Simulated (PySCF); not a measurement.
Trend along the halogens: MB cations

CCSD(T) with double-zeta basis sets in PySCF, for the lowest determinant that a PBE0 search found; no spin–orbit coupling. De refers to high-spin ground-configuration atoms (the charge goes to the atom of lower measured ionisation energy or higher electron affinity, which is not always the lowest computed limit).

```
 M                        basis  reference, frozen orbitals  charged atom  state (unpaired electrons)  Re (Å)  ωe (cm⁻¹)  De (eV)
 F                  aug-pcseg-1                      UHF, 2            B+               doublet (σ ↑)   1.232       1633     4.43
Cl  aug-cc-pVDZ/aug-cc-pV(D+d)Z                      UHF, 6            B+               doublet (σ ↑)   1.621       1118     3.16
Br                      pcseg-1                     UHF, 10            B+               doublet (σ ↑)   1.765        932     2.57
 I                   x2c-SVPall                     UHF, 19            B+               doublet (σ ↑)   1.972        801     2.66
At                     def2-SVP                      UHF, 5            B+               doublet (σ ↑)   2.071        720      n/a
```

The shortest bond is that of BF⁺ (1.232 Å), the longest that of BAt⁺ (2.071 Å).

The rows differ in basis set, which adds steps of its own.

Down a group the atoms grow and get heavier, so bonds lengthen and wavenumbers fall; this series shows no clear exception.

Correlated steps freeze the inner cores (2 to 19 orbitals); shallow outer-core shells are correlated. Correlated levels converge slowly with the basis: in double zeta they bind strong bonds too weakly, by up to about 1 eV, and carry superposition errors of some tenths. These are scalar-relativistic numbers at best; spin–orbit coupling would shift them, the dissociation energy most. For an ion De counts to the pair picked by the measured ionisation energies or electron affinities, which need not be the lowest pair at this level. States were picked by a PBE0 search and need not be the measured ground states.
